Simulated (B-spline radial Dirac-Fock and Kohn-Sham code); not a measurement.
Form factor and incoherent scattering function of Np⁹²⁺

System: neptunium as Np⁹²⁺, configuration 1s1.

The computed values come from a B-spline atomic structure program: Dirac-Fock densities. f₀ is the Fourier transform of the spherical electron density, S the Waller-Hartree incoherent function, and s = sin θ/λ. The electron scattering factor follows from the Mott-Bethe formula f_e = 0.023934 Å⁻¹·(Z − f₀)/s².

```
s (Å⁻¹)     f₀      S  f_e (Å)
      0  1.000  0.000        –
   0.05  1.000  0.000  880.771
    0.1  1.000  0.000  220.193
   0.15  1.000  0.000   97.864
    0.2  1.000  0.000   55.048
   0.25  1.000  0.000   35.231
    0.3  1.000  0.000   24.466
   0.35  1.000  0.000   17.975
    0.4  1.000  0.001   13.762
   0.45  1.000  0.001   10.874
    0.5  1.000  0.001    8.808
    0.6  0.999  0.001    6.117
    0.7  0.999  0.002    4.494
    0.8  0.999  0.002    3.441
    0.9  0.999  0.003    2.718
      1  0.998  0.004    2.202
    1.1  0.998  0.004    1.820
    1.2  0.997  0.005    1.529
    1.4  0.996  0.007    1.123
    1.6  0.995  0.009    0.860
    1.8  0.994  0.012    0.680
      2  0.993  0.015    0.551
    2.5  0.989  0.023    0.352
      3  0.984  0.032    0.245
    3.5  0.978  0.044    0.180
      4  0.971  0.056    0.138
      5  0.956  0.086    0.088
      6  0.938  0.121    0.061
```

f₀ starts at the number of electrons, 1. The sum of ⟨r²⟩ over the electrons is 0.0002484 bohr². For an ion f_e diverges as s goes to zero, because of the net charge.
